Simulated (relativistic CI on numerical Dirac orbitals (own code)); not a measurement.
Radial Dirac CI calculation of Fm⁵⁸⁺.

Command:

```sh
python run_levels.py task.json out
```

Input:

```
atom Fm  Z=100  charge=58  electrons=42
nucleus A=257  rms_radius_fm=5.8852
hamiltonian dirac-coulomb  breit=on  qed=on  c_scale=1
orbitals kli  potential=per-configuration
slater_scale 0.6
correlation none
mixing on
grid step=0.0125 r_max=7.5
scf mixing=0.4 start=thomas-fermi max_iterations=150 tolerance=2e-08 node_fill=0.05
configurations
  [Kr] 4d6
  [Ar] 3d10 4s2 4p5 4d7
end
```

Output:

```
SCF 1: [Kr] 4d6
 iter      energy (Ha)   residual   last orbital (Ha)
    1    -32080.878476   4.88e+00   -117.84654
    2    -32211.764084   2.66e+00   -127.25151
    3    -32253.065790   1.26e-01   -137.10863
    4    -32253.173403   6.82e-02   -137.44510
    5    -32253.200903   1.38e-03   -137.13324
    6    -32253.201140   7.95e-04   -137.12370
    7    -32253.201101   2.64e-05   -137.12734
    8    -32253.201100   1.51e-06   -137.12753
    9    -32253.201100   4.94e-07   -137.12753
   10    -32253.201100   2.39e-09   -137.12753
SCF 2: [Ar] 3d10 4s2 4p5 4d7
 iter      energy (Ha)   residual   last orbital (Ha)
    1    -32063.469412   4.88e+00   -117.84654
    2    -32193.726572   2.66e+00   -127.23174
    3    -32234.820921   1.26e-01   -137.03512
    4    -32234.929903   6.74e-02   -137.34817
    5    -32234.956508   1.29e-03   -137.03691
    6    -32234.956717   7.22e-04   -137.02813
    7    -32234.956691   6.07e-05   -137.03130
    8    -32234.956689   4.02e-06   -137.03167
    9    -32234.956689   5.38e-07   -137.03166
   10    -32234.956689   1.22e-09   -137.03165
orbital energies (Ha): 3p3/2 -311.6288  3d3/2 -289.6552  3d5/2 -279.6260  4s -173.8585  4p1/2 -167.2900  4p3/2 -150.3544  4d3/2 -140.4273  4d5/2 -137.1275
configuration averages (Ha): Dirac-Coulomb, Breit, QED
  4p6 4d6                     -32253.201100   49.719089   36.657623
  4p5 4d7                     -32234.956689   49.592187   36.624213
levels: no., configuration, term, J, E (cm-1), weight
   1 4p6 4d6                3F   4                0.0  0.43
   2 4p6 4d6                3P   2            25711.2  0.35
   3 4p6 4d6                3P   0            89503.6  0.60
   4 4p6 4d6                5D   3           681040.3  0.51
   5 4p6 4d6                5D   4           681155.5  0.47
   6 4p6 4d6                5D   1           696921.5  0.38
   7 4p6 4d6                3G   5           706266.0  0.63
   8 4p6 4d6                3H   6           706835.3  0.62
   9 4p6 4d6                3F   2           729636.1  0.46
  10 4p6 4d6                3D   3           734628.2  0.35
  11 4p6 4d6                3P   0           758231.9  0.50
  12 4p6 4d6                1G   4           779178.7  0.51
  13 4p6 4d6                3P   1           779195.2  0.77
  14 4p6 4d6                3F   3           782244.9  0.59
lowest total energy -32172.074727 Ha
end: converged
```

Against the reference input this run has: end of the grid at 7.5 bohr, Slater scale 0.6, start potential thomas-fermi. The reference run ends at -32172.155484 Ha with Breit and QED terms.
